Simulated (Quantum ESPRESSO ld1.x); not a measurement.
The protactinium ion Pa3+, 88 electrons, occupied as [Rn] 5f2 (the NIST ground configuration). All-electron calculation, non-relativistic Kohn-Sham, PBE, spin-unpolarised, spherical densities, point nucleus; relativity is left out, which matters for an element this heavy. Program: ld1.x of Quantum ESPRESSO 7.5.

Radial electron density D(r) = 4 pi r^2 rho(r):

r (bohr)   D(r) (e/bohr)
0.0008563          4.287
0.0009969          5.664
0.001151           7.344
0.00134            9.617
0.001548           12.35
0.001788           15.77
0.002081           20.26
0.002403           25.49
0.002798           32.16
0.003231           39.65
0.003762           48.81
0.004344           58.59
0.005017           69.22
0.005841           80.92
0.006746           91.83
0.007853           102.3
0.009069           110.4
0.01056            116.0
0.01219            118.1
0.01408            117.1
0.01639            113.8
0.01893            110.5
0.02204            109.5
0.02545            113.4
0.02963            123.9
0.03422            138.6
0.03952            154.4
0.04601            166.3
0.05314            168.7
0.06186            161.5
0.07144            150.6
0.08317            143.8
0.09605            147.3
0.1109             157.4
0.1291             163.6
0.1491             154.8
0.1736             131.7
0.2005             111.0
0.2334             105.7
0.2696             114.6
0.3113             120.5
0.3625             108.1
0.4186             81.09
0.4873             53.37
0.5628             39.77
0.6552             36.90
0.7566             35.55
0.8738             29.94
1.017              21.20
1.175              14.43
1.368              10.61
1.58               8.835
1.839              7.035
2.124              4.891
2.453              2.797
2.855              1.227
3.297             0.4448
3.839             0.1159
4.433            0.02401
5.161           0.003190
5.96           0.0003249

D(r) has 4 maxima, at r = 0.0125, 0.0511, 0.128, 0.309 bohr, and minima at 0.0212, 0.0852, 0.224 bohr, inside which lie 1.91, 11.45, 30.73 electrons.

Timing: the run behind this took 0.62 s on one thread (processor not recorded).
